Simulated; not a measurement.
Reactions of CH$_{3}$BO$_{3}$S (`O=COB(O)S`).

Calculated with an electronic-structure code (gas phase, PBE0-D4/def2-TZVP geometries, no zero-point term in ΔE). CCSD(T)/CBS is the MP2 limit (def2-TZVPP, def2-QZVPP) plus CCSD(T) − MP2 in def2-TZVPP, frozen cores. This one scheme is used for every species, atoms too. Functionals use def2-TZVPP. No spin–orbit coupling; open shells (•) take unrestricted orbitals. Spin–orbit coupling would lower the free atoms: a little for B, C, O, S. Each species was taken in one conformer, which may not be the lowest.

```tsv
reaction	B2PLYP (eV)	MP2/CBS(def2) (eV)
`O=COB(O)S` + H₂ → `OBS` + `O=CO`	0.81	0.90
`O=COB(O)S` + `[SiH3]S` → `O=CS[SiH3]` + `OB(O)S`	0.15	0.07
`O=COB(O)S` → B• + C• + 3 H• + 3 O• + S•	40.13	42.03
`O=COB(O)S` + HCl → `OB(S)Cl` + `O=CO`	0.18	0.14
`O=COB(O)S` + furan → `O=Cc1ccco1` + `OB(O)S`	0.09	0.04
`O=COB(O)S` + CH₃OH → `COB(O)S` + `O=CO`	-0.26	-0.27
`O=COB(O)S` + H₂O → `OB(O)S` + `O=CO`	-0.17	-0.10
`O=COB(O)S` + H₂S → `OB(S)S` + `O=CO`	0.46	0.39
`O=COB(O)S` + disilane → `OB(S)[SiH2][SiH3]` + `O=CO`	1.24	1.19
```

Question: Give the CCSD(T)/CBS values in the same order. (Best estimate.)

Answer: Computed: 0.86, 0.13, 40.45, 0.20, 0.10, -0.24, -0.10, 0.46, 1.19 eV.

Largest T1 diagnostic: 0.017, for `O=CS[SiH3]`.

Wall times of runs on species here (2 to 12 atoms): PBE0-D4/def2-TZVPP single point (18 runs), 0.05 to 6 s each; PBE0-D4/def2-TZVP vibrational analysis (15 runs), 0.15 s to 4.6 min each. They ran on 2 to 4 threads of various AMD EPYC, Arm Neoverse and Intel Xeon processors (where recorded). Some hosts were shared, so the times are rough. The program was a development build.
